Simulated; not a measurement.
The gradient vanishes at this geometry of SiGeH4.

```xyz
6

Si     0.0000     0.0000    -1.1063
Ge     0.0000     0.0000     1.0777
H      0.8692     0.9184    -1.8877
H     -0.8692    -0.9184    -1.8877
H      0.8903     0.9408     1.9019
H     -0.8903    -0.9408     1.9019
```
Charge 0, spin multiplicity 1.

Minimum or saddle, according to PBE/def2-TZVP, restricted as run?

First-order saddle, 306i cm⁻¹. Modes (cm⁻¹): 306i, 328, 472, 474, 524, 548, 781, 883, 2118, 2143, 2197, 2231. The lowest imaginary mode moves mainly H4, H3, H6, H5. Stepping along it and relaxing lowers the energy by 1.98 kcal/mol: the network is kept, and the end is three-dimensional, 5 bonds (1 Ge with 3 neighbours, 1 Si with 3 neighbours), SMILES [SiH2]=[GeH2] (that point against this one: Ge–Si 2.23 against 2.18 Å; H–Ge–Si–H torsions 46/178° against 0/180°), and the point group is then Cs (minimum). Another start of this set ends 1.43 kcal/mol lower than the final point ([SiH3][GeH]; C1).
